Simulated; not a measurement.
Results of a calculation; reference values are marked as such.
Es60+, configuration [Ar] 3d10 4s1.75 4p6 4d3 5p0.25 (fractional occupations, a model configuration). Level of theory: Dirac Kohn-Sham, revPBE, spin-unpolarised, spherical densities, point nucleus; open shells fill j = l - 1/2 first (a radial shooting solver on a logarithmic mesh with Libxc functionals).

Radial electron density D(r) = 4 pi r^2 rho(r):

| r (bohr) | D(r) (e/bohr) |
|---|---|
| 0.0007413 | 24.63 |
| 0.0008425 | 28.80 |
| 0.0009499 | 33.27 |
| 0.00108 | 38.68 |
| 0.001227 | 44.82 |
| 0.001384 | 51.26 |
| 0.001572 | 58.90 |
| 0.001787 | 67.33 |
| 0.002031 | 76.52 |
| 0.00229 | 85.75 |
| 0.002603 | 96.13 |
| 0.002958 | 106.9 |
| 0.003336 | 117.0 |
| 0.003791 | 127.6 |
| 0.004309 | 137.5 |
| 0.004858 | 145.8 |
| 0.005521 | 153.0 |
| 0.006275 | 158.1 |
| 0.007075 | 160.6 |
| 0.008042 | 160.8 |
| 0.00914 | 158.4 |
| 0.01031 | 154.3 |
| 0.01171 | 148.8 |
| 0.01331 | 143.6 |
| 0.01501 | 140.3 |
| 0.01706 | 139.9 |
| 0.01939 | 144.0 |
| 0.02186 | 152.1 |
| 0.02484 | 164.2 |
| 0.02824 | 177.5 |
| 0.03209 | 188.4 |
| 0.03618 | 193.4 |
| 0.04113 | 190.8 |
| 0.04674 | 180.6 |
| 0.0527 | 167.2 |
| 0.0599 | 154.6 |
| 0.06808 | 149.7 |
| 0.07676 | 154.5 |
| 0.08724 | 166.5 |
| 0.09915 | 176.9 |
| 0.1118 | 176.2 |
| 0.1271 | 159.2 |
| 0.1444 | 129.1 |
| 0.1628 | 99.02 |
| 0.1851 | 75.98 |
| 0.2103 | 66.28 |
| 0.2371 | 64.30 |
| 0.2695 | 60.47 |
| 0.3063 | 49.44 |
| 0.3454 | 34.38 |
| 0.3925 | 19.05 |
| 0.4461 | 8.597 |
| 0.5071 | 3.257 |
| 0.5717 | 1.165 |
| 0.6498 | 0.3503 |
| 0.7385 | 0.08959 |
| 0.8327 | 0.01966 |
| 0.9464 | 0.002750 |
| 1.076 | 0.0002481 |

D(r) has 3 maxima, at r = 0.00760, 0.0371, 0.105 bohr, and minima at 0.0161, 0.0681 bohr, inside which lie 2.11, 10.90 electrons.

The calculation behind this needed 0.17 s (wall time) on one thread (processor not recorded).
